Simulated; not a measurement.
The input:
Input:
```yaml
crystal:
  periodic: [false, false, false]
  atoms:
    - {symbol: S, position_ang: [0.00000000, 0.00000000, 0.00000000]}
basis:
  gaussian:
    orbitals: pcseg-1.json
hamiltonian:
  xc: blyp
magnetization: {spin_polarized: true, initial_magnetization: 2}
```
The basis file holds pcseg-1 in the JSON format of the Basis Set Exchange.

**Question.** What is the computed total energy (BLYP/pcseg-1)?

**Answer.** -398.095789 Ha

**Question.** Give the <S^2> at the level BLYP/pcseg-1.

**Answer.** 2.002

**Question.** Predict the number of basis functions from BLYP/pcseg-1.

**Answer.** 18
